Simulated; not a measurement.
Values are calculated unless marked as measured or tabulated.
Initial-state core-level shifts of the bohrium ion Bh2+ when its valence configuration changes from [Rn] 5f14 6d4 7s1. Code: a radial shooting solver on a logarithmic mesh with Libxc functionals. Model: scalar-relativistic Kohn-Sham, r2SCAN, spin-polarised, spherical densities, finite nucleus; open shells are filled with parallel spins first (spin-orbit coupling, left out, can overturn this in heavy ions); meta-GGA in the generalised Kohn-Sham scheme; Fermi nuclear charge, rms radius 5.97 fm (estimated from 0.836 A^(1/3) + 0.57 fm). Shifts are changes of the shell-averaged eigenvalues in eV (positive: less bound); the change of the density at the nucleus, which sets a Mossbauer isomer shift, is in e/bohr^3, on a base of 2.566e+07.

valence                    1s       2s       5p       5d  density at nucleus
5f13 6d4 7s2           -9.987  -10.486  -10.047   -9.554               +1703
5f12.5 6d4.5 7s2      -13.844  -14.556  -13.887  -13.127               +1979
5f13 6d5 7s1           -7.484   -7.889   -7.532   -7.028                +508
5f14 6d4 7p1           -2.027   -1.994   -2.002   -1.992               -1230
5f12.5 6d5.5 7s1      -11.462  -12.075  -11.482  -10.708                +754
5f14 6d3 7p2           -6.131   -6.174   -6.117   -6.114               -1181
5f13 6d4 7s1 7p1      -11.788  -12.272  -11.841  -11.340                +588
5f14 6d3.5 7s1.5       -1.200   -1.244   -1.211   -1.217                +561
5f13.5 6d4 7s1 7p0.5   -5.859   -6.096   -5.901   -5.656                +288

Time and hardware: 10 timed runs behind this needed 0.52 to 0.79 s of wall time each (median 0.74 s), on one thread (processor not recorded).
